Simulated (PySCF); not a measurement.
Spinor energies of Db (dubnium, neutral)

Start: [Rn] 5f14 6d3 7s2; 6d3/2 filled at m_j = -1/2, +1/2, +3/2. Calculated with PySCF 2.14 in dyall-v3z: generalised Hartree-Fock with the X2C-1e Hamiltonian and a Gaussian nucleus; one run each with spin-orbit coupling (SO) switched off, then screened by Boettger's factors.

```
spinor shell  electrons  ε, spin-free (eV)  ε, screened SO (eV)  weight of nominal j (screened SO)  rms radius, screened SO (bohr)
       1s1/2          2          -161916.9            -161721.4                              1.000                          0.0123
       2s1/2          2           -32148.6             -32085.2                              1.000                          0.0500
       2p1/2          2           -25326.9             -31076.2                              1.000                          0.0412
       2p3/2          4           -25326.9             -23522.3                              1.000                          0.0527
       3s1/2          2            -8553.0              -8531.9                              1.000                           0.128
       3p1/2          2            -6697.9              -8066.4                              1.000                           0.121
       3d3/2          4            -5350.9              -5546.3                              1.000                           0.124
       3d5/2          6            -5350.9              -5208.9                              1.000                           0.129
       4s1/2          2            -2398.7              -2391.4                              1.000                           0.273
       4p1/2          2            -1789.1              -2170.9                              1.000                           0.271
       4p3/2          4            -1789.1              -1661.5                              1.000                           0.312
       4d3/2          4            -1269.2              -1320.3                              1.000                           0.306
       4d5/2          6            -1269.2              -1230.5                              1.000                           0.318
       4f5/2          6            -768.07              -778.96                              1.000                           0.299
       4f7/2          8            -768.07              -753.70                              1.000                           0.304
       5s1/2          2            -594.45              -592.08                              1.000                           0.550
       5p1/2          2            -394.55              -496.42                              1.000                           0.566
       5p3/2          4            -394.55              -360.01                              1.000                           0.650
       5d3/2          4            -207.76              -219.32                              1.000                           0.707
       5d5/2          6            -207.76              -198.21                              1.000                           0.736
       6s1/2          2            -97.738              -97.183                              1.000                            1.19
       6p1/2          2            -45.468              -64.911                              0.996                            1.32
       6p3/2          4            -45.468              -38.929                              0.997                            1.59
       5f5/2          6            -34.194              -35.505                              0.998                           0.964
       5f7/2          8            -34.194              -31.601                              0.999                           0.985
       7s1/2          2             -7.876               -7.809                              0.991                            3.58
       6d3/2          3             -7.420               -7.494                              0.767                            2.61
```

Where does 3p3/2 lie, and what is the 3p spin-orbit splitting (screened SO)?

At -6250.5 eV, 1815.9 eV above 3p1/2.

| quantity | spin-free | screened SO |
| --- | --- | --- |
| E (hartree) | -39444.76294 | -39668.63085 |
| M_J | 3/2 | 3/2 |
| ⟨J²⟩ | 6.806 | 5.598 |
| ⟨L²⟩ | 12.031 | 12.385 |
| ⟨S²⟩ | 3.776 | 4.341 |

The determinant has a definite M_J but mixes levels of different J.

Each row is a mean over spinors that exchange with the open shell spreads, by up to 2.177 eV (7s1/2).

Rows whose weight is well below 1 are mixtures of j = l ± 1/2: exchange outweighs spin-orbit coupling there, and the label is only the starting occupation.

Breit and QED terms are absent; they matter most for the inner s and p1/2 levels.

Densities and radii are taken from the X2C orbitals without a picture-change correction, which distorts them close to the nucleus.

Without spin-orbit coupling the j labels of p, d and f shells carry no meaning; the spin-free column gives the mean over the occupied spinors of each nl shell, and its ⟨J²⟩ belongs to a mixture of degenerate components.

Of two timed runs behind this, the shorter took 1.9 min of wall time and the longer 11 min, on 8 threads of Intel Xeon Platinum 8488C. The hosts were shared with other jobs, which can slow a run. Work shared with other runs, such as the integrals, isn't counted.
